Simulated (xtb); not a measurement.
disiloxane (H₆OSi₂), singlet, geometry from GFN2-xTB. Base run: xtb 6.7.1 with GFN1-xTB.

xtb was given this input:
```
$ xtb mol.xyz --gfn 1 --chrg 0 --uhf 0 --json

# file mol.xyz
9

Si     1.58554558    -0.29465325     0.09305373
O     -0.00374610    -0.02898376    -0.03187953
Si    -1.58414102     0.30551525    -0.08108531
H      1.99636140    -0.92391127    -1.16028168
H      2.22242187     1.00620543     0.29041493
H      1.77723671    -1.17669751     1.24269936
H     -2.21375802    -0.47470673     0.98249776
H     -2.04757203    -0.09473461    -1.40797725
H     -1.72438507     1.74364671     0.14012516
```

Variants of this job, named by their change:

```
change                         ΔE vs base (eV)  SCF cycles  dipole (D)
-----------------------------  ---------------  ----------  ----------
base                                      0.00           9        0.07
charge = 1; multiplicity = 4             22.02          18           -
charge = 0; multiplicity = 5             15.20          11        0.02
charge = 1; multiplicity = 2             14.74          13           -
charge = 0; multiplicity = 3              7.23          14        0.02
charge = -1; multiplicity = 2            -2.57           9           -
charge = 2; multiplicity = 1             34.53          19           -
```

All states are at the same geometry, so the differences are vertical. In GFN-xTB differences between charges lack an empirical shift and aren't ionisation energies, and spin states lack spin polarisation.
